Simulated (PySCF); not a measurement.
Compound: C5H4O2.
Numbering: `[O:1]=[CH:2][c:3]1[cH:4][cH:5][cH:6][o:7]1`

Structure used (GFN2-xTB), in Å, numbered top down from 1:
```
atom  x, y, z in Å
O1    -2.7197    0.9626    0.3111
C2    -2.0534   -0.0222    0.1071
C3    -0.6091   -0.0468    0.0217
C4     0.3268    0.9600    0.1428
C5     1.5822    0.3526   -0.0289
C6     1.3281   -0.9746   -0.2427
O7     0.0208   -1.2245   -0.2145
H8    -2.5106   -1.0202   -0.0343
H9     0.1145    1.9923    0.3310
H10    2.5409    0.8276    0.0012
H11    1.9848   -1.8042   -0.4205
```

NICS is the negative of the GIAO shielding at a point without a nucleus: at the ring centre (0) and 1 Å above and below it (1); zz is the component along the ring normal. Level: GIAO PBE0/pcSseg-1 (PySCF, non-relativistic, gas phase) on the GFN2-xTB geometry, one conformer.

Ring bond lengths (Å), with Mayer bond orders in brackets: C3–C4 1.380 (1.45), C4–C5 1.405 (1.32), C5–C6 1.368 (1.54), C6–O7 1.331 (1.14), O7–C3 1.356 (1.01).

Problem. Give the NICS values of each ring in ppm.

Solution. 
```csv
ring,type,NICS(0),"NICS(1), two faces","NICS(1)zz, two faces",rms pucker (Å),"centre to ring atoms, mean (Å)"
C3–C4–C5–C6–O7,5-membered ring with O; formal bonds all aromatic,-11.7,-10.7 / -10.7,-26.9 / -26.9,0.00,1.16
```

Problem. What do they say, and how far can they be read as aromaticity?

Solution. 
- C3–C4–C5–C6–O7: mean NICS(1)zz -26.9 ppm, shielded. The ring is flat and has no four-coordinate atom; by the NICS criterion it is aromatic.

Problem. What does the geometric index give? HOMA takes Krygowski's 1993 parameters.

Solution. 
- C3–C4–C5–C6–O7: HOMA 0.56; the largest term is that of O7–C3, α(R − Ropt)² = 1.31.

Problem. How shielded are the nuclei of the rings and their hydrogens (means over atoms taken as equivalent)?

Solution. 
| atoms | environment | σ isotropic (ppm) |
| --- | --- | --- |
| C3 | substituted aromatic carbon | 26.6 |
| C4 | aromatic CH carbon | 62.4 |
| C5 | aromatic CH carbon | 67.1 |
| C6 | aromatic CH next to a ring oxygen | 34.4 |
| O7 | furan-type oxygen | 28.0 |
| H9 | aromatic hydrogen | 23.98 |
| H10 | aromatic hydrogen | 24.80 |
| H11 | aromatic hydrogen | 24.02 |

Timing: the PBE0/pcSseg-1 NMR shielding run behind this (11 atoms in its input) took 11 s of wall time on one thread (processor not recorded).
